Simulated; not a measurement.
The gradient vanishes at this geometry of C2H6OSi2 (point group Cs).

```xyz
11

O     -1.7747    -0.8145     0.8287
C      1.3725     0.0804    -0.2692
Si     2.7950    -0.7324     0.0626
Si    -0.0852     0.8452    -0.5581
C     -1.8011     0.3500     0.0413
H     -2.6723    -1.0182     1.1029
H      3.3548    -1.8067    -0.7920
H      3.6642    -0.4405     1.2275
H     -0.2174     2.0811    -1.3714
H     -2.4287     0.2373    -0.8581
H     -2.2071     1.2185     0.5858
```
Charge 0, spin multiplicity 1.

**Question.** Is this stationary point a minimum or a saddle point for PBE0/def2-TZVP, restricted? Give the evidence from the Hessian.

**Answer.** Minimum. Harmonic wavenumbers (cm⁻¹): 57, 78, 116, 185, 254, 276, 409, 485, 530, 555, 649, 675, 755, 854, 968, 1108, 1193, 1226, 1374, 1449, 1475, 2227, 2238, 2246, 2965, 2995, 3856. Another start of this set ends 86.9 kcal/mol lower at this level (C1=C[SiH2][SiH2]O1; Cs).
